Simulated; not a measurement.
Cost and result up the ladder for ZrMeF3 (CH3F3Zr) (8 atoms). Charge 0, multiplicity 1. Geometry: PBE0-D4/def2-SVP.

```xyz
8

Zr    0.4096    0.0983   -0.9637
C    -0.4470   -0.1073    1.0519
H    -1.5083    0.1990    1.0665
H     0.0952    0.5211    1.7810
H    -0.3932   -1.1534    1.4028
F     2.2375   -0.3988   -0.8121
F     0.1853    1.9223   -1.4477
F    -0.5790   -1.0811   -2.0788
```

The program on 4 threads of Arm Neoverse V2 on a shared host. Times are rough, and most runs start from the orbitals of an earlier one. CAM-B3LYP-D4/def2-TZVP serves as the yardstick here, not as an exact answer. Differences are given only for rows in sets of like size (and for xTB, whose basis is part of the method), since another set adds its own error. Binding counts from free atoms at the same level (Zr triplet, C triplet, H doublet, F doublet; other spins of the atoms weren't run), without zero-point energy or a counterpoise term.

In the def2 sets Zr takes a core potential; there is no spin–orbit coupling. B3LYP takes the VWN-RPA correlation. HSE06 is defined as in plane-wave codes, on full-range PBE exchange. Correlated methods freeze 4 core orbitals; core or outer-core shells of Zr are correlated, in sets that lack core-valence functions.

Correlated methods converge slowly with the basis.

| level | functions | binding energy per atom (eV) | difference from CAM-B3LYP-D4/def2-TZVP (eV) |
| --- | --- | --- | --- |
| PBE0-D4/def2-TZVPD | 224 | 4.57 | -0.04 |
| CAM-B3LYP-D4/def2-TZVP | 182 | 4.61 | 0.00 |
| HF/def2-TZVP | 182 | 3.40 | -1.21 |
| CCSD(T)/def2-TZVP | 182 | 4.47 | -0.14 |
| HSE06-D4/def2-TZVP | 182 | 4.57 | -0.05 |
| B97M-V/def2-TZVP | 182 | 4.59 | -0.02 |
| PBE0-D4/def2-SVP | 102 | 4.64 | – |
| B3LYP-D4/def2-TZVP | 182 | 4.57 | -0.04 |
| PBE0-D4/def2-TZVP | 182 | 4.56 | -0.05 |

Q: Estimate how long each takes.

A: HF/def2-TZVP 0.85 s; PBE0-D4/def2-SVP 1 s; PBE0-D4/def2-TZVP 1.7 s; HSE06-D4/def2-TZVP 1.9 s; B3LYP-D4/def2-TZVP 1.9 s; CAM-B3LYP-D4/def2-TZVP 2 s; PBE0-D4/def2-TZVPD 2.5 s; B97M-V/def2-TZVP 6.5 s; CCSD(T)/def2-TZVP 85 s. On shared hardware such times vary by a factor of up to 3.
